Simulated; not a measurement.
A nudged elastic band was laid between two geometries of BClH₆OSi (10 atoms, charge 0, multiplicity 1).

These are results of RKS BLYP-D4/def2-SVP, not measurements.

```yaml
movable_images: 7
climbing_image: yes
spring: 5.0 eV/Å²
optimiser: quadratic models (default)
start_path: through a guess of the saddle point
force_threshold: 0.03 eV/Å
iteration_limit: 60
end_points: relaxed
```

Image 0:

```xyz
10
Properties=species:S:1:pos:R:3
B -0.001 0.054 0.075
H -0.386 -0.903 0.721
Cl 1.741 -0.158 -0.580
H -0.759 0.528 -0.749
O 0.229 1.257 1.198
Si 1.778 1.952 1.673
H 2.694 0.920 2.227
H 2.340 2.737 0.545
H 1.313 2.864 2.769
H -0.530 1.376 1.803
```

Image 8:

```xyz
10
Properties=species:S:1:pos:R:3
B 0.165 1.081 -0.426
H -0.184 -1.257 1.820
Cl 1.257 -0.326 -0.678
H -0.841 1.152 -1.092
O 0.467 2.028 0.482
Si 1.784 2.230 1.558
H 1.841 1.079 2.510
H 3.056 2.343 0.778
H 1.504 3.501 2.289
H -0.631 -1.207 2.442
```

(1) Which bonds break or form, and what moves?

(2) What energy profile does the band end with?

(3) What is the geometry of the highest image?

The band took 37 iterations and roughly 11 core-minutes.

## Answers

(1) Bonds broken: B1–H2, O5–H10. Bonds formed: H2–H10. BClH6OSi becomes BClH4OSi + H2.

(2) The forces met the threshold. The highest image is number 3 of 0 to 8, 0.90 eV above the first end and 1.86 eV above the last; the last end lies 0.96 eV below the first. Neighbouring images differ by up to 1.3 eV, so the band resolves the path poorly. A vibrational analysis at the climbing image gives one clearly imaginary mode, 1370i cm⁻¹: a first-order saddle point. The orbitals stay closed-shell, which can raise the energy where a bond breaks towards radicals; this wasn't checked here.

| image | path coordinate (Å) | energy (eV) | B1–H2 (Å) | O5–H10 (Å) | H2–H10 (Å) |
| --- | --- | --- | --- | --- | --- |
| 0 | 0.00 | 0.00 | 1.22 | 0.98 | 2.53 |
| 1 | 0.66 | 0.00 | 1.22 | 0.98 | 2.40 |
| 2 | 1.31 | 0.15 | 1.23 | 0.98 | 1.82 |
| 3 | 1.97 | 0.90 | 1.38 | 1.25 | 1.06 |
| 4 | 2.70 | -0.38 | 1.98 | 1.94 | 0.77 |
| 5 | 3.42 | -0.87 | 2.59 | 2.54 | 0.76 |
| 6 | 4.14 | -0.95 | 3.03 | 3.08 | 0.77 |
| 7 | 4.87 | -0.96 | 3.06 | 3.47 | 0.77 |
| 8 | 5.59 | -0.96 | 3.26 | 3.94 | 0.77 |

(3) 
```xyz
10
Properties=species:S:1:pos:R:3
B 0.070 0.282 0.053
H -0.431 -0.660 0.923
Cl 1.638 -0.326 -0.646
H -0.810 0.569 -0.724
O 0.256 1.329 1.212
Si 1.690 2.130 1.723
H 2.703 1.153 2.228
H 2.228 2.924 0.578
H 1.251 3.029 2.833
H -0.176 0.195 1.502
```

Run time: 5.7 min on 2 threads of Arm Neoverse V2 (shared host), peak memory 0.13 GiB.
